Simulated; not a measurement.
C₁₀H₁₀O₂Ru⁻, that is RuCp(CO)2(eta1-allyl) with one electron more. Charge -1, multiplicity 2. Geometry PBE-D4/def2-SVP, that of the neutral singlet.

```xyz
23

Ru   -0.4746   -0.1333   -0.4163
C    -0.8297   -1.5374   -2.1909
C    -1.2863   -2.1900   -1.0072
C    -0.1487   -2.3818   -0.1343
C     1.0028   -1.8545   -0.7996
C     0.5943   -1.3189   -2.0621
H    -1.4475   -1.2581   -3.0529
H    -2.3166   -2.5028   -0.7987
H    -0.1603   -2.8755    0.8447
H     2.0228   -1.8368   -0.3965
H     1.2489   -0.8605   -2.8127
C    -1.6383    0.2745    0.9683
O    -2.3900    0.4839    1.8341
C    -0.8279    1.4847   -1.2484
O    -1.0688    2.4701   -1.8258
C     1.1273    0.7882    0.7167
C     0.8284    2.1104    1.3141
C     0.6149    2.3554    2.6242
H     1.9485    0.8623   -0.0256
H     1.3996    0.0484    1.4969
H     0.7619    2.9587    0.6065
H     0.6588    1.5466    3.3739
H     0.3807    3.3664    2.9916
```

In the def2 sets Ru takes a core potential; there is no spin–orbit coupling. Single mean-field runs in def2-TZVP are fitted with def2-universal-jkfit. At PBE-D4/def2-TZVP, BLYP-D4/def2-TZVP, r2SCAN-D4/def2-TZVP, PBE0-D4/def2-TZVP and others the highest occupied level of the charge -1 doublet lies above zero (up to 2.62 eV). By energy differences it is unbound by 0.40 eV (vertical, to the charge 0 singlet, at BLYP-D4/def2-TZVP) and held by the finite basis. At PBE-D4/def2-TZVP, BLYP-D4/def2-TZVP the gap within one spin of the charge -1 doublet nearly closes, so an electron or hole may be smeared out by delocalisation error.

Task: Estimate the α-spin orbital energies around the gap (eV) with PBE-D4/def2-TZVP, BLYP-D4/def2-TZVP, r2SCAN-D4/def2-TZVP, PBE0-D4/def2-TZVP, BHLYP-D4/def2-TZVP.

Result: 
```csv
orbital,PBE-D4/def2-TZVP,BLYP-D4/def2-TZVP,r2SCAN-D4/def2-TZVP,PBE0-D4/def2-TZVP,BHLYP-D4/def2-TZVP
HOMO−5,-3.03,-2.83,-3.24,-4.14,-4.98
HOMO−4,-2.00,-1.84,-2.22,-3.22,-4.31
HOMO−3,-1.62,-1.48,-1.78,-2.65,-3.60
HOMO−2,-1.18,-1.03,-1.32,-2.29,-3.32
HOMO−1,-1.04,-0.88,-1.17,-2.05,-2.96
HOMO,2.50,2.62,2.51,1.81,1.04
LUMO,2.53,2.65,2.67,3.42,4.31
LUMO+1,3.14,3.20,3.47,3.84,4.41
LUMO+2,3.28,3.38,3.54,4.09,4.70
LUMO+3,3.47,3.55,3.73,4.31,5.12
LUMO+4,3.52,3.64,3.86,4.46,5.22
LUMO+5,3.67,3.76,3.95,4.50,5.36
β HOMO,-0.92,-0.77,-0.98,-1.71,-2.45
β LUMO,2.69,2.79,2.94,3.53,4.34
```

Wall-clock times with 23 atoms in the input: PBE-D4/def2-TZVP single point, 4 s; BHLYP-D4/def2-TZVP single point, 4 s; BLYP-D4/def2-TZVP single point, 4.6 s; r2SCAN-D4/def2-TZVP single point, 6 s; PBE0-D4/def2-TZVP single point, 6.5 s. They ran on one NVIDIA H100 GPU, with 2 threads of AMD EPYC 7R13. Launch command: `dft run in.yaml --threads 2 --pin off --events-out ev --progress --plain --max-ram 22528MiB --backend cuda --devices 0, --max-vram 18GiB`. This isn't a like-for-like benchmark. The hosts and some GPUs were shared with other jobs. The program was a development build.
